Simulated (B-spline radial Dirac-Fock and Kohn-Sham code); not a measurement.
## Magnetic form factor of the 3d shell of Po⁶⁵⁺

System: polonium as Po⁶⁵⁺, configuration 1s2 2s2 2p6 3s2 3p6 3d1.

Method: configuration-average Dirac-Fock orbitals. Computed with an atomic code on a B-spline grid. ⟨j_K⟩ is the integral of the 3d radial density with the spherical Bessel function j_K(4πsr), s = sin θ/λ.

```tsv
s (Å⁻¹)	⟨j0⟩	⟨j2⟩	⟨j4⟩
0	1.0000	0.0000	0.0000
0.05	0.9996	0.0002	0.0000
0.1	0.9983	0.0007	0.0000
0.15	0.9962	0.0015	0.0000
0.2	0.9932	0.0027	0.0000
0.25	0.9894	0.0042	0.0000
0.3	0.9848	0.0061	0.0000
0.35	0.9794	0.0082	0.0000
0.4	0.9732	0.0107	0.0000
0.45	0.9662	0.0134	0.0001
0.5	0.9584	0.0165	0.0001
0.6	0.9406	0.0234	0.0002
0.7	0.9201	0.0314	0.0004
0.8	0.8969	0.0403	0.0007
0.9	0.8713	0.0500	0.0011
1	0.8436	0.0603	0.0016
1.1	0.8140	0.0712	0.0023
1.2	0.7827	0.0824	0.0032
1.4	0.7162	0.1056	0.0056
1.6	0.6463	0.1287	0.0090
```

Radial moments of the shell: ⟨r²⟩ = 0.02306, ⟨r⁴⟩ = 0.0008827, ⟨r⁶⟩ = 5.062e-05 in powers of bohr.
